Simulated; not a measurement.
`O=C=CNCO` + `NBCl` → `NB(Cl)CO` + `NC=C=O`  (formal exchange of groups at a C–N bond)

Gas-phase electronic energies from the program, PBE0-D4/def2-TZVP geometries. CCSD(T)/CBS is the MP2 limit (def2-TZVPP, def2-QZVPP) plus CCSD(T) − MP2 in def2-TZVPP, frozen cores. This one scheme is used for every species. Functionals use def2-TZVPP. B3LYP here is the variant with VWN-RPA as its local correlation; programs differ in this. One conformer a species, not always the lowest.

`O=C=CNCO`:

Cartesian coordinates in Å:
```
O -1.049 -0.898 -2.789
C -0.421 -1.056 -1.828
C 0.334 -1.191 -0.755
N 0.765 -0.056 -0.021
C -0.195 0.512 0.887
O 0.500 1.422 1.699
H 0.616 -2.192 -0.450
H 1.213 0.654 -0.583
H -0.620 -0.317 1.469
H -1.028 1.025 0.372
H -0.115 2.095 1.998
```

`NBCl`:

```xyz
6

N    -0.154   -0.735   -0.144
B    -0.019    0.624    0.068
Cl    1.504    1.267    0.695
H    -1.003   -1.140   -0.498
H     0.581   -1.397    0.041
H    -0.910    1.381   -0.162
```

`NB(Cl)CO`:

```xyz
10

N     0.364   -0.571   -1.358
B    -0.611   -0.246   -0.432
Cl   -2.303   -0.703   -0.722
C    -0.244    0.544    0.881
O     1.160    0.735    1.055
H     0.186   -1.050   -2.223
H     1.311   -0.259   -1.216
H    -0.699    0.078    1.765
H    -0.689    1.544    0.826
H     1.525   -0.072    1.425
```

`NC=C=O`:

Cartesian coordinates in Å:
```
N -0.263 0.558 0.971
C 0.489 -0.296 0.110
C 0.117 -0.520 -1.133
O -0.234 -0.698 -2.223
H -0.302 1.516 0.652
H -1.197 0.221 1.156
H 1.390 -0.782 0.467
```

**Question.** Is it downhill or uphill in electronic energy at CCSD(T)/CBS, and by how much? (An estimate is asked.)

**Answer.** The program gave: Downhill: ΔE = -0.50 eV.

**Question.** What do these levels give: PBE-D4, r2SCAN-D4, B2PLYP, r2SCAN, B3LYP, MP2/def2-TZVPP, SCS-MP2/def2-TZVPP, CCSD/def2-TZVPP, CCSD(T)/def2-TZVPP, HF/def2-QZVPP, MP2/CBS(def2), CCSD/CBS(def2)? (Estimate.)

**Answer.** Computed: PBE-D4 -0.51, r2SCAN-D4 -0.51, B2PLYP -0.48, r2SCAN -0.51, B3LYP -0.48, MP2/def2-TZVPP -0.49, SCS-MP2/def2-TZVPP -0.46, CCSD/def2-TZVPP -0.49, CCSD(T)/def2-TZVPP -0.48, HF/def2-QZVPP -0.41, MP2/CBS(def2) -0.51, CCSD/CBS(def2) -0.51 eV.

Largest T1 diagnostic among the species: 0.015.

In def2-TZVPP, CCSD(T) changes the Hartree–Fock value by −0.06 eV (the triples alone add +0.00 eV) and MP2 changes it by −0.07 eV.

Wall-clock times of runs on species here (6 to 11 atoms): PBE-D4/def2-TZVPP single point (4 runs), 1.4 to 3.1 s each on 2 to 4 threads; r2SCAN-D4/def2-TZVPP single point (4 runs), 2.8 to 6 s each on 2 to 4 threads; CCSD(T)/def2-QZVPP single point, 23 s on one NVIDIA H100 GPU, with 2 threads; PBE0-D4/def2-TZVP vibrational analysis (2 runs), 47 to 80 s each on 2 threads. They ran on various AMD EPYC and Arm Neoverse processors (where recorded). Some hosts and some GPUs were shared with other jobs. The program was a development build.
